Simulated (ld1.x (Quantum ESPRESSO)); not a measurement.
**PBE TM dataset for lanthanum (La), scalar-relativistic all-electron reference.**

ld1.x (Quantum ESPRESSO) 7.5 input, shortened:

```
&input
   title='La', zed=57., rel=1, dft='PBE', iswitch=3,
   config='[Xe] 4f0 5d1 6s0 6p0'
 /
 &inputp
   pseudotype=2, tm=.true., lloc=0,
   nlcc=.true., new_core_ps=.true., rcore=1.65
 /
4
5P  2  1   6.00   0.00  2.05  2.05  0.0
5D  3  2   1.00   0.00  3.05  3.05  0.0
4F  4  3   0.00   0.00  2.42  2.42  0.0
5S  1  0   2.00   0.00  2.00  2.00  0.0
 &test
   configts(1)='4f0 5s2 5p6 5d1 6s0 6p0'
 /
```

Calculated quality:

```
Cutoffs needed           : 40 Ry and 60 Ry (the cutoffs (Ry, on a coarse ladder) from which the occupation-weighted sum of valence levels, in a spherical-Bessel basis at the reference potential, stays within 10 and 1 mRy of its value at 400 Ry) The cutoffs count occupied waves only; the empty 4f level needs 70 Ry at the loose tolerance.
Ghost test               : no extra level below or beside the all-electron valence levels (p, d, f, s tested) (spherical-Bessel basis up to 400 Ry, 20 bohr box)
Largest excitation error : +555 meV (all-electron minus pseudo) for 4f0 5s2 5p6 5d0 6s2 6p0, out of 7 test configurations
```

Generation and tests took about 1.5 s on one core of a shared server CPU.
